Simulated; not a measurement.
A geometry optimisation was started from the structure below. MnO2Cl3, start shape: pentagonal planar.

```xyz
6

Mn     0.1212     0.0881     0.0000
O      1.9357     0.0881     0.0000
O      0.6819     1.8137     0.0000
Cl    -1.7962     1.4812     0.0000
Cl    -1.7962    -1.3050     0.0000
Cl     0.8536    -2.1660     0.0000
```
Charge 0, spin multiplicity 1.

Task: Does this structure survive relaxation with PBE0-D3(BJ)/def2-TZVP, restricted as run, and what comes out?

Result: After 8 energy evaluations the energy has fallen by 77.6 kcal/mol and the two O atoms have closed up, while all six atoms stay in one plane (a distorted pentagon around Mn), with a short O···O contact of 1.32 Å. Against the intended bonding: Newly counted as bonds: O2–O3 (2.13 → 1.32 Å). The end point (C2v): first-order saddle, 123i cm⁻¹. The lowest imaginary mode moves mainly O2, O3, Cl5, Cl4, Cl6. The symmetry of the start probably held the run here.
Pushed off the saddle, the structure relaxes by a further 46.7 kcal/mol and now the bonds are those of the previous point, in a shape that is five-coordinate with largest angles of 132° and 132°, with a short O···O contact of 1.33 Å (now against before: Cl–Mn 2.05/2.10 against 2.14/2.22 Å; sorted bond angles differing by up to 50°; Cl–Mn–O–O torsions 34/100/156° against 0/180°). The end point (Cs): minimum on the restricted singlet surface; higher spin states were not tried and may lie lower.

Final distances Mn1–O2 1.769 Å, Mn1–O3 1.769 Å, Mn1–Cl4 2.099 Å, Mn1–Cl5 2.055 Å, Mn1–Cl6 2.100 Å; angles at Mn1 44, 93, 93, 103, 103, 111, 112, 113, 132, 132°.

Bonds are judged by distance (1.2 times the sum of covalent radii, 1.32 for bridging hydrogen, 1.5 where pieces are held stiffly; atoms across a flat four-ring of two O, N, S or halogen bridges, and doubly bridged s-block atoms, are not joined).
